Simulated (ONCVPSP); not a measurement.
## Cutoff test, Sm, ONCV

samarium (Sm), optimised norm-conserving Vanderbilt (ONCV), made with ONCVPSP 4.0.1 (PW91, scalar-relativistic). Core [Kr] 4d10 5s2, reference 4f6 5p6 6s1.5 6p0.5. Waves: 6s: rc 3.45 bohr, ncon 4, nbas 7, qcut 1.8 1/bohr, 3 projectors, debl 0.9 Ha; 5p+6p: rc 2.70 bohr, ncon 4, nbas 8, qcut 5.4 1/bohr, 2 projectors; d scattering state at 0.22 Ha: rc 2.85 bohr, ncon 4, nbas 9, qcut 3.4 1/bohr, 2 projectors, debl 1 Ha; 4f: rc 1.30 bohr, ncon 4, nbas 8, qcut 11.8 1/bohr, local. Local part: the f channel. Core correction: Teter function, fcfact 2.5, rcfact 1.25.

In the d channel the program set the typed energies aside and used 0.050, 1.050 Ha.

Question: For each optimised wave give the share of its norm inside rc, the residual kinetic energy above qcut (Ha) and the cutoffs (Ha) for errors of 10, 1, 0.1 and 0.01 mHa per electron.

Answer:

```json
{"wave": "6s", "norm inside rc": "0.319", "residual KE": "9.2e-04", "10 mHa": "0.8", "1 mHa": "1.7", "0.1 mHa": "6.2", "0.01 mHa": "9.1"}
{"wave": "s projector 2", "norm inside rc": "0.163", "residual KE": "3.5e-02", "10 mHa": "1.9", "1 mHa": "4.2", "0.1 mHa": "9.5", "0.01 mHa": "14.7"}
{"wave": "s projector 3", "norm inside rc": "0.157", "residual KE": "2.7e-01", "10 mHa": "5.5", "1 mHa": "16.7", "0.1 mHa": "19.7", "0.01 mHa": "24.0"}
{"wave": "5p", "norm inside rc": "0.944", "residual KE": "1.1e-08", "10 mHa": "4.9", "1 mHa": "6.6", "0.1 mHa": "8.1", "0.01 mHa": "9.1"}
{"wave": "6p", "norm inside rc": "0.035", "residual KE": "3.2e-08", "10 mHa": "3.0", "1 mHa": "4.8", "0.1 mHa": "6.2", "0.01 mHa": "7.4"}
{"wave": "d projector 1", "norm inside rc": "0.087", "residual KE": "2.3e-04", "10 mHa": "3.2", "1 mHa": "4.8", "0.1 mHa": "8.3", "0.01 mHa": "33.9"}
{"wave": "d projector 2", "norm inside rc": "0.158", "residual KE": "5.4e-03", "10 mHa": "5.2", "1 mHa": "7.5", "0.1 mHa": "17.6", "0.01 mHa": "40.1"}
{"wave": "4f", "norm inside rc": "0.772", "residual KE": "3.0e-04", "10 mHa": "57.9", "1 mHa": "65.5", "0.1 mHa": "124.1", "0.01 mHa": "not reached"}
```

The occupied waves need 65 Ha and 124 Ha for 1 and 0.1 mHa. Note: ghosts flagged at negative energy: s at -278.1 eV, s at -24.3 eV, p at -72.4 eV; GHOST(+) flagged for d at 20.8 eV, s at 284.6 eV. A true bound ghost makes a file unfit for plane-wave use. Tests left out (the all-electron energies of this program are off by 10 to 40 meV for near-neutral 4f atoms).

Cost: the ONCVPSP run behind this took 8.7 s (wall time) on one thread (processor not recorded).
